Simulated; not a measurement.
All-electron atom: Bk III in [Rn] 5f9. Method: Dirac Kohn-Sham, Slater X-alpha with alpha = 0.707, spin-unpolarised, spherical densities, finite nucleus; open shells are shared between the two j in proportion to 2j + 1; Fermi nuclear charge, rms radius 5.82 fm (estimated from 0.836 A^(1/3) + 0.57 fm); computed with a radial shooting solver on a logarithmic mesh with Libxc functionals.

Unscreened Slater integrals over Kohn-Sham orbitals (eV). Large and small components are both included.

integral          value
F0(5f7/2,5f7/2)  20.088
F2(5f7/2,5f7/2)  9.7587
F4(5f7/2,5f7/2)  6.3050
F6(5f7/2,5f7/2)  4.6061
F0(5f7/2,5f5/2)  20.428
F2(5f7/2,5f5/2)  9.9415
F4(5f7/2,5f5/2)  6.4298
G2(5f7/2,5f5/2)  9.9269
G4(5f7/2,5f5/2)  6.4224
G6(5f7/2,5f5/2)  4.6948
F0(5f7/2,6p3/2)  15.836
F2(5f7/2,6p3/2)  6.8673
G2(5f7/2,6p3/2)  4.5643
G4(5f7/2,6p3/2)  3.3323
F0(5f7/2,6p1/2)  17.731
G4(5f7/2,6p1/2)  4.5077
F0(5f5/2,5f5/2)  20.783
F2(5f5/2,5f5/2)  10.142
F4(5f5/2,5f5/2)  6.5688
F0(5f5/2,6p3/2)  15.990
F2(5f5/2,6p3/2)  6.8139
G2(5f5/2,6p3/2)  4.3731
G4(5f5/2,6p3/2)  3.2169
F0(5f5/2,6p1/2)  17.947
G2(5f5/2,6p1/2)  6.1553
F0(6p3/2,6p3/2)  14.021
F2(6p3/2,6p3/2)  7.6412
F0(6p3/2,6p1/2)  15.065
G2(6p3/2,6p1/2)  7.5831
F0(6p1/2,6p1/2)  16.498

Cost: the run behind this needed 0.26 s of wall time on one thread (processor not recorded).
